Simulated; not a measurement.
Q: Calculated with a radial shooting solver on a logarithmic mesh with Libxc functionals: non-relativistic Kohn-Sham, LB94 model potential, spin-unpolarised, spherical densities, point nucleus. Response by self-consistent Sternheimer equations with the Hartree and adiabatic LDA kernel. For heavy and open-shell atoms this level of theory can miss by tens of per cent. Rank Co, Mo+, Lr, Tb2+, Tc+, Po (NIST ground configurations) by static dipole polarisability, largest first.

A: Lr 173.6, Po 43.71, Co 40.60, Tc+ 31.02, Mo+ 17.82, Tb2+ 7.452 bohr^3.

Timing: 6 timed runs behind this needed 0.37 to 4 s of wall time each (median 0.61 s), on one thread (processor not recorded).
